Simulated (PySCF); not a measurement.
**C₆ coefficients of unlike pairs at CAM-B3LYP**

Calculated with PySCF 2.14 from the dipole response of each species, C₆(A,B) = (3/π) ∫ α_A(iu) α_B(iu) du, in atomic units, from isotropic polarisabilities. For ions this is the dispersion term alone; charge-induced terms of lower order in 1/R come first.

| species | configuration | basis | relativity | α (bohr³) | C₆ (like pair) |
| --- | --- | --- | --- | --- | --- |
| Ru³⁺ | [Kr] 4d5 (6S) | aug-cc-pwCVDZ-PP with ECP28MDF (6s6p5d3f) | core potential | 5.004 | 22.76 |
| At⁺ | [Xe] 4f14 5d10 6s2 6p4 (3P) | def2-QZVPPD with the def2 core potential (60 electrons) (8s7p5d4f1g) | core potential | 23.82 | 237.6 |
| Zr²⁺ | [Kr] 4d2 (3F) | aug-cc-pVDZ-PP with ECP28MDF (5s5p4d2f) | core potential | 12.02 | 58.29 |
| Zr³⁺ | [Kr] 4d1 (2D) | aug-cc-pVDZ-PP with ECP28MDF (5s5p4d2f) | core potential | 5.499 | 22.04 |

Estimate C₆ for At⁺ with Ru³⁺.

The integral gives 69.49. The combination rule 2 C_A C_B / (C_A α_B/α_A + C_B α_A/α_B) gives 68.33 and the geometric mean 73.52.

No spin-orbit coupling is included, so At⁺, close to jj coupling, stand for model states.

The other pairs:

```csv
pair,C₆
"Zr²⁺, Ru³⁺",35.02
"Zr³⁺, At⁺",69.95
"Zr³⁺, Ru³⁺",22.32
"Zr³⁺, Zr²⁺",35.11
"Zr²⁺, At⁺",117.3
```
